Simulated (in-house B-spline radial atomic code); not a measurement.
Radial electron density of Ac VIII (Ac7+), [Xe] 4f14 5d10 6s2 6p2. Method: scalar-relativistic (X2C) LDA PW92, spin-polarised, spherical fractional occupations, Fermi nucleus of rms radius 5.66974 fm. Calculated with a radial B-spline atomic code at the basis-set limit.

One-electron X2C: radii and densities carry no picture-change correction, so inner-shell <1/r> comes out high (for 1s by about 2 % at Z = 33, 5 % at 54, 10 % at 75, 30 % at 118) and <r> low.

Columns: r (bohr), 4πr²n(r) (electrons per bohr), bar.

```
0.000225    5.194 #
0.000279    6.849 ##
0.000347    9.004 ##
0.000431    11.75 ###
0.000536    15.28 ####
0.000665    19.69 #####
0.000827     25.3 ######
 0.00103    32.32 ########
 0.00128    40.84 ##########
 0.00159    51.04 #############
 0.00197    62.82 ################
 0.00245    76.36 ####################
 0.00304    90.81 #######################
 0.00378    105.6 ###########################
  0.0047      119 ##############################
 0.00584    129.4 #################################
 0.00725    134.7 ##################################
 0.00901    133.8 ##################################
  0.0112      127 ################################
  0.0139    117.6 ##############################
  0.0173    111.5 ############################
  0.0215    115.6 ##############################
  0.0267    132.7 ##################################
  0.0331    156.3 ########################################
  0.0412    172.3 ############################################
  0.0512    167.1 ###########################################
  0.0636    146.5 #####################################
   0.079    135.4 ###################################
  0.0981    149.2 ######################################
   0.122    164.9 ##########################################
   0.152    146.4 #####################################
   0.188    109.3 ############################
   0.234    99.73 #########################
   0.291    115.1 #############################
   0.361    105.6 ###########################
   0.449    68.22 #################
   0.558    42.03 ###########
   0.693    34.95 #########
   0.861    28.21 #######
    1.07    17.57 ####
    1.33    9.501 ##
    1.65    5.033 #
    2.05    2.179 #
    2.55   0.5924 
    3.17  0.08448 
    3.93 0.005603 
    4.89 0.0001336 
    6.07 1.007e-06
```

On this grid the curve has 4 maxima, near 0.00725, 0.0412, 0.122, 0.291 bohr.

The 6s up radial function P(r) = rR(r), positive near the nucleus:

| r (bohr) | P |
| --- | --- |
| 0.000225 | 0.03552 |
| 0.000347 | 0.0467 |
| 0.000536 | 0.06069 |
| 0.000827 | 0.07781 |
| 0.00128 | 0.09817 |
| 0.00197 | 0.1202 |
| 0.00304 | 0.1408 |
| 0.0047 | 0.1525 |
| 0.00725 | 0.1419 |
| 0.0112 | 0.09045 |
| 0.0173 | -0.01404 |
| 0.0267 | -0.1453 |
| 0.0412 | -0.1979 |
| 0.0636 | -0.033 |
| 0.0981 | 0.2463 |
| 0.152 | 0.1356 |
| 0.234 | -0.3439 |
| 0.361 | -0.09247 |
| 0.558 | 0.5635 |
| 0.861 | -0.09062 |
| 1.33 | -0.9832 |
| 2.05 | -0.6129 |
| 3.17 | -0.08825 |
| 4.89 | -0.00193 |

Cost: a run of the calculation behind this took 0.32 s (wall time) on one thread (processor not recorded).
